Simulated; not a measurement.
Effect of the nuclear size on neutral oganesson, [Rn] 5f14 6d10 7s2 7p6. Calculated with a radial shooting solver on a logarithmic mesh with Libxc functionals: Dirac Kohn-Sham, exchange-only LDA, spin-unpolarised, spherical densities, finite nucleus; Fermi nuclear charge, rms radius 6.14 fm. The rms radius is varied about that value; shifts are against it.

rms radius (fm),total energy shift (eV),density at nucleus (e/bohr^3),1s1/2 shift (meV),2s1/2 shift (meV),6s1/2 shift (meV),6p1/2 shift (meV),7s1/2 shift (meV),7p1/2 shift (meV),7p3/2 shift (meV)
4.9327,-1860,7.673e+07,-637000,-147000,-855,-165,-149,-19.9,5.12
5.626,-784,6.663e+07,-269000,-61900,-360,-70.0,-62.5,-8.43,2.17
6.1352,0,6.072e+07,0.000,0.000,0.000,0.000,0.000,0.000,0.000
6.3867,386,5.816e+07,132000,30400,177,34.6,30.7,4.16,-1.07
7.4481,2000,4.93e+07,688000,158000,915,180,159,21.7,-5.58

Slopes of the eigenvalues against <r^2> in GHz/fm^2, as finite differences over the two radii next to the reference (eigenvalue slopes, not the field-shift constants of lines): 1s1/2 1.06e+07, 2s1/2 2440000, 6s1/2 14200, 6p1/2 2770, 7s1/2 2470, 7p1/2 333, 7p3/2 -85.7.

Run times: 5 timed runs behind this took 0.21 s of wall time each, on one thread (processor not recorded).
